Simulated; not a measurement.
Born–Oppenheimer molecular dynamics of C2H5BN2S (11 atoms, charge 0, multiplicity 1). It starts from a relaxed structure.

Method: RKS PBE0/6-31G.

```yaml
ensemble: NVE (velocity Verlet)
time_step: 0.5 fs
steps_asked: 199
starting_velocities_drawn_for: 300 K
seed: 672491
```

First frame:

```xyz
11
Properties=species:S:1:pos:R:3
N -0.346 -1.771 0.763
B 0.107 -0.522 0.370
N 1.213 0.354 0.856
C 0.816 1.281 -0.179
C -0.209 0.583 -0.733
S -1.020 0.818 -2.327
H -1.107 -2.232 0.287
H 0.079 -2.306 1.504
H 1.524 0.633 1.772
H 1.328 2.206 -0.420
H -2.319 0.899 -1.873
```

Task: How far do the bonds stretch over the last three quarters of this one trajectory? (Pairs bonded in most of those frames.)

Result: 
```csv
bond,mean (Å),spread (Å),shortest,longest
N1–B2,1.381,0.015,1.36,1.41
N1–H7,1.008,0.003,1.00,1.01
N1–H8,1.008,0.003,1.00,1.01
B2–N3,1.495,0.010,1.48,1.51
B2–C5,1.581,0.024,1.54,1.62
N3–C4,1.441,0.007,1.43,1.46
N3–H9,1.016,0.047,0.94,1.08
C4–C5,1.362,0.006,1.35,1.37
C4–H10,1.088,0.025,1.05,1.12
C5–S6,1.810,0.016,1.78,1.84
S6–H11,1.381,0.008,1.37,1.39
```

Mean temperature of the second half: 142 K. The conserved energy stayed within 0.36 meV per atom of its start (net change 0.071 meV per atom), so the integration is sound. The temperature averaged 0.47 of the 300 K drawn at the start: a run that starts near a minimum puts about half its kinetic energy into the potential. A run of 0.1 ps of so small a system gives no equilibrium averages. Limits of this set-up: no polarisation functions.

Run time: 8.9 min on 1 thread of Arm Neoverse V2 (shared host), peak memory 0.13 GiB.
